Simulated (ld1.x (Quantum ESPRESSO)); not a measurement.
# Pseudopotential generation for chromium (Cr): RRKJ, PBE, scalar-relativistic.

Input for ld1.x (Quantum ESPRESSO) 7.5:

```
&input
   title='Cr', zed=24., rel=1, dft='PBE', iswitch=3,
   config='[Ar] 3d5 4s1 4p0',
   nld=3, rlderiv=1.75, eminld=-7.0, emaxld=5.0, deld=0.02
 /
 &inputp
   pseudotype=2, tm=.false., rho0=0.02, lloc=0,
   nlcc=.false.,
   file_pseudopw='Cr.UPF', file_wfcaegen='ae.wfc', file_wfcncgen='nc.wfc', file_beta='beta', file_chi='chi'
 /
3
3P  2  1   6.00   0.00  1.05  1.05  0.0
3D  3  2   5.00   0.00  1.60  1.60  0.0
3S  1  0   2.00   0.00  1.45  1.45  0.0
 &test
   configts(1)='3s2 3p6 3d5 4s1 4p0'
 /
```

Command:

```bash
ld1.x < Cr.in > Cr.out
```

Output (shortened: banner, matrices, multipoles, cross overlaps and the repeated all-electron block are left out):

```
Program LD1 v.7.5
     --------------------------- All-electron run ----------------------------

     Cr
     scalar relativistic calculation

     atomic number is 24.00
     dft =PBE   lsd =0 sic =0 latt =0  beta=0.20 tr2=1.0E-14
     Exchange-correlation= PBE
                           (   1   4   3   4   0   0   0)
     mesh =1183 r(mesh) =  99.18097 a.u. xmin = -7.00 dx = 0.01250
     1 Ry =  13.60569312 eV, c = 137.03599908

     n l     nl                  e(Ry)          e(Ha)          e(eV)
     1 0     1S 1( 2.00)      -432.2430      -216.1215     -5880.9659
     2 0     2S 1( 2.00)       -49.0343       -24.5172      -667.1462
     2 1     2P 1( 6.00)       -41.2106       -20.6053      -560.6988
     3 0     3S 1( 2.00)        -5.4382        -2.7191       -73.9910
     3 1     3P 1( 6.00)        -3.3400        -1.6700       -45.4429
     3 2     3D 1( 5.00)        -0.2141        -0.1070        -2.9129
     4 0     4S 1( 1.00)        -0.2945        -0.1473        -4.0069
     4 1     4P 1( 0.00)        -0.0727        -0.0363        -0.9885

     final scf error:  2.9E-15 reached in  30 iterations

     Etot =   -2101.058399 Ry,   -1050.529200 Ha,  -28586.355814 eV

     Ekin =    2122.324354 Ry,    1061.162177 Ha,   28875.693865 eV
     Encl =   -5013.937674 Ry,   -2506.968837 Ha,  -68218.097330 eV
     Eh   =     887.776586 Ry,     443.888293 Ha,   12078.815786 eV
     Exc  =     -97.221665 Ry,     -48.610832 Ha,   -1322.768135 eV

     normalization and overlap integrals

     s(1S/1S) =  1.000000  <r> =   0.0636  <r2> =    0.0054  r(max) =   0.0417
     s(2S/2S) =  1.000000  <r> =   0.2931  <r2> =    0.1015  r(max) =   0.2428
     s(2P/2P) =  1.000000  <r> =   0.2598  <r2> =    0.0831  r(max) =   0.1988
     s(3S/3S) =  1.000000  <r> =   0.9019  <r2> =    0.9400  r(max) =   0.7764
     s(3P/3P) =  1.000000  <r> =   0.9660  <r2> =    1.1034  r(max) =   0.7961
     s(3D/3D) =  1.000000  <r> =   1.5165  <r2> =    3.3298  r(max) =   0.8369
     s(4S/4S) =  1.000000  <r> =   3.4357  <r2> =   13.7956  r(max) =   2.7441
     s(4P/4P) =  1.000000  <r> =   5.2574  <r2> =   33.3166  r(max) =   3.9430

     ------------------------ End of All-electron run ------------------------

     --------------------- Generating NC pseudopotential ---------------------

      Generating local pot.: lloc=0, matching radius rcloc =   1.4500

      Wfc   3P  rcut= 1.048  Estimated cut-off energy=      161.51 Ry
      This function has    0 nodes for 0 < r <    1.048

      Wfc   3D  rcut= 1.603  Estimated cut-off energy=       90.70 Ry
      This function has    0 nodes for 0 < r <    1.603

     ------------------- End of pseudopotential generation -------------------

     Computing logarithmic derivative in   1.76071
     Computing logarithmic derivative in   1.76071
     Computing the partial wave expansion
       no projector for channel:   0
     R is outside the sphere for l=    1 j= 0.00
     R is outside the sphere for l=    2 j= 0.00

     ---------------------- Testing the pseudopotential ----------------------

     Cr
     scalar relativistic calculation

     atomic number is 24.00   valence charge is 14.00
     dft =PBE   lsd =0 sic =0 latt =0  beta=0.20 tr2=1.0E-14
     mesh =1183 r(mesh) =  99.18097 xmin = -7.00 dx = 0.01250

     n l     nl             e AE (Ry)        e PS (Ry)    De AE-PS (Ry)
     1 0     3S   1( 2.00)       -5.43824       -5.43824       -0.00000
     2 1     3P   1( 6.00)       -3.33999       -3.33999        0.00000
     3 2     3D   1( 5.00)       -0.21409       -0.21409        0.00000
     2 0     4S   1( 1.00)       -0.29450       -0.33682        0.04232  !
     3 1     4P   1( 0.00)       -0.07265       -0.07668        0.00403

     eps = 7.4E-15  iter = 21

     Etot =   -2101.058399 Ry,   -1050.529200 Ha,  -28586.355814 eV
     Etotps =  -172.298350 Ry,     -86.149175 Ha,   -2344.238473 eV

     Ekin =      78.145507 Ry,      39.072754 Ha,    1063.223790 eV
     Encl =    -354.863522 Ry,    -177.431761 Ha,   -4828.164175 eV
     Ehrt =     145.866190 Ry,      72.933095 Ha,    1984.610614 eV
     Ecxc =     -19.610746 Ry,      -9.805373 Ha,    -266.817797 eV
     Epseu=     -21.835779 Ry,     -10.917889 Ha,    -297.090905 eV

     ---------------------- End of pseudopotential test ----------------------
```

Generation and configuration tests took about 5.1 s on one core of a shared server CPU.

Transferability test of the new file with ld1.x, input:

```
&input
   title='Cr', zed=24., rel=1, dft='PBE', iswitch=2,
   config='[Ar] 3d5 4s1 4p0'
 /
 &test
   file_pseudo='Cr.UPF', nconf=8,
   configts(1)='3s2 3p6 3d5 4s1 4p0',
   configts(2)='3s2 3p6 3d5 4s0 4p0',
   configts(3)='3s2 3p6 3d4 4s0 4p0',
   configts(4)='3s2 3p6 3d3 4s0 4p0',
   configts(5)='3s2 3p6 3d5 4s0.5 4p0',
   configts(6)='3s2 3p6 3d4 4s1 4p0',
   configts(7)='3s2 3p5 3d5 4s1 4p0',
   configts(8)='3s2 3p6 3d6 4s0 4p0'
 /
```

```bash
ld1.x < Cr.test.in > Cr.test.out
```

Pseudopotential blocks of its output, shortened (energy terms left out):

```
     ---------------------- Testing the pseudopotential ----------------------

     n l     nl             e AE (Ry)        e PS (Ry)    De AE-PS (Ry)
     1 0     3S   1( 2.00)       -5.43824       -5.43824       -0.00000
     2 1     3P   1( 6.00)       -3.33999       -3.33999        0.00000
     3 2     3D   1( 5.00)       -0.21409       -0.21409        0.00000
     2 0     4S   1( 1.00)       -0.29450       -0.33682        0.04232  !
     3 1     4P   1( 0.00)       -0.07265       -0.07668        0.00403

     eps = 7.5E-15  iter = 30

     Etot =   -2101.058399 Ry,   -1050.529200 Ha,  -28586.355814 eV
     Etotps =  -172.298348 Ry,     -86.149174 Ha,   -2344.238445 eV

     ---------------------- End of pseudopotential test ----------------------

          ---------------------- Testing the pseudopotential ----------------------

     n l     nl             e AE (Ry)        e PS (Ry)    De AE-PS (Ry)
     1 0     3S   1( 2.00)       -5.95220       -5.98666        0.03446  !
     2 1     3P   1( 6.00)       -3.85684       -3.89045        0.03361  !
     3 2     3D   1( 5.00)       -0.72577       -0.75543        0.02966  !
     2 0     4S   1( 0.00)       -0.73147       -0.80420        0.07274  !
     3 1     4P   1( 0.00)       -0.44104       -0.46277        0.02173  !

     eps = 8.8E-15  iter = 22

     Etot =   -2100.551196 Ry,   -1050.275598 Ha,  -28579.454958 eV
     Etotps =  -171.734333 Ry,     -85.867167 Ha,   -2336.564634 eV
     dEtot_ae =       0.507204 Ry
     dEtot_ps =       0.564015 Ry,   Delta E=      -0.056811 Ry

     ---------------------- End of pseudopotential test ----------------------

          ---------------------- Testing the pseudopotential ----------------------

     n l     nl             e AE (Ry)        e PS (Ry)    De AE-PS (Ry)
     1 0     3S   1( 2.00)       -6.99316       -7.03866        0.04550  !
     2 1     3P   1( 6.00)       -4.88474       -4.92963        0.04488  !
     3 2     3D   1( 4.00)       -1.67988       -1.71876        0.03888  !
     2 0     4S   1( 0.00)       -1.37009       -1.48604        0.11595  !
     3 1     4P   1( 0.00)       -0.98872       -1.02885        0.04013  !

     eps = 3.1E-15  iter = 27

     Etot =   -2099.371357 Ry,   -1049.685678 Ha,  -28563.402430 eV
     Etotps =  -170.519187 Ry,     -85.259593 Ha,   -2320.031730 eV
     dEtot_ae =       1.687043 Ry
     dEtot_ps =       1.779161 Ry,   Delta E=      -0.092118 Ry

     ---------------------- End of pseudopotential test ----------------------

          ---------------------- Testing the pseudopotential ----------------------

     n l     nl             e AE (Ry)        e PS (Ry)    De AE-PS (Ry)
     1 0     3S   1( 2.00)       -8.28423       -8.32783        0.04361  !
     2 1     3P   1( 6.00)       -6.15492       -6.19745        0.04253  !
     3 2     3D   1( 3.00)       -2.87533       -2.90506        0.02973  !
     2 0     4S   1( 0.00)       -2.13084       -2.30645        0.17562  !
     3 1     4P   1( 0.00)       -1.66504       -1.72961        0.06457  !

     eps = 6.7E-15  iter = 25

     Etot =   -2097.111372 Ry,   -1048.555686 Ha,  -28532.653770 eV
     Etotps =  -168.222912 Ry,     -84.111456 Ha,   -2288.789314 eV
     dEtot_ae =       3.947027 Ry
     dEtot_ps =       4.075436 Ry,   Delta E=      -0.128409 Ry

     ---------------------- End of pseudopotential test ----------------------

          ---------------------- Testing the pseudopotential ----------------------

     n l     nl             e AE (Ry)        e PS (Ry)    De AE-PS (Ry)
     1 0     3S   1( 2.00)       -5.67991       -5.69524        0.01533  !
     2 1     3P   1( 6.00)       -3.58319       -3.59820        0.01501  !
     3 2     3D   1( 5.00)       -0.45608       -0.46945        0.01337  !
     2 0     4S   1( 0.50)       -0.50443       -0.56080        0.05637  !
     3 1     4P   1( 0.00)       -0.24687       -0.25860        0.01173  !

     eps = 7.8E-15  iter = 29

     Etot =   -2100.859459 Ry,   -1050.429729 Ha,  -28583.649091 eV
     Etotps =  -172.074799 Ry,     -86.037399 Ha,   -2341.196903 eV
     dEtot_ae =       0.198940 Ry
     dEtot_ps =       0.223549 Ry,   Delta E=      -0.024609 Ry

     ---------------------- End of pseudopotential test ----------------------

          ---------------------- Testing the pseudopotential ----------------------

     n l     nl             e AE (Ry)        e PS (Ry)    De AE-PS (Ry)
     1 0     3S   1( 2.00)       -6.31195       -6.30609       -0.00586  !
     2 1     3P   1( 6.00)       -4.20377       -4.19924       -0.00453
     3 2     3D   1( 4.00)       -1.01463       -1.01063       -0.00400
     2 0     4S   1( 1.00)       -0.83821       -0.91051        0.07231  !
     3 1     4P   1( 0.00)       -0.51648       -0.53009        0.01361  !

     eps = 5.2E-15  iter = 21

     Etot =   -2100.471365 Ry,   -1050.235683 Ha,  -28578.368807 eV
     Etotps =  -171.712179 Ry,     -85.856089 Ha,   -2336.263213 eV
     dEtot_ae =       0.587034 Ry
     dEtot_ps =       0.586169 Ry,   Delta E=       0.000865 Ry

     ---------------------- End of pseudopotential test ----------------------

          ---------------------- Testing the pseudopotential ----------------------

     n l     nl             e AE (Ry)        e PS (Ry)    De AE-PS (Ry)
     1 0     3S   1( 2.00)       -6.40541       -6.41900        0.01359  !
     2 1     3P   1( 5.00)       -4.29397       -4.29839        0.00442
     3 2     3D   1( 5.00)       -1.08328       -1.08043       -0.00285
     2 0     4S   1( 1.00)       -0.84954       -0.92710        0.07756  !
     3 1     4P   1( 0.00)       -0.52202       -0.53595        0.01393  !

     eps = 2.3E-15  iter = 26

     Etot =   -2097.272263 Ry,   -1048.636131 Ha,  -28534.842805 eV
     Etotps =  -168.508639 Ry,     -84.254319 Ha,   -2292.676831 eV
     dEtot_ae =       3.786136 Ry
     dEtot_ps =       3.789709 Ry,   Delta E=      -0.003573 Ry

     ---------------------- End of pseudopotential test ----------------------

          ---------------------- Testing the pseudopotential ----------------------

     n l     nl             e AE (Ry)        e PS (Ry)    De AE-PS (Ry)
     1 0     3S   1( 2.00)       -5.27528       -5.29147        0.01620  !
     2 1     3P   1( 6.00)       -3.18328       -3.19834        0.01506  !
     3 2     3D   1( 6.00)       -0.09794       -0.11034        0.01240  !
     2 0     4S   1( 0.00)       -0.26129       -0.30484        0.04354  !
     3 1     4P   1( 0.00)       -0.06238       -0.07024        0.00786  !

     eps = 5.8E-15  iter = 19

     Etot =   -2100.931120 Ry,   -1050.465560 Ha,  -28584.624093 eV
     Etotps =  -172.135546 Ry,     -86.067773 Ha,   -2342.023411 eV
     dEtot_ae =       0.127279 Ry
     dEtot_ps =       0.162802 Ry,   Delta E=      -0.035523 Ry

     ---------------------- End of pseudopotential test ----------------------
```
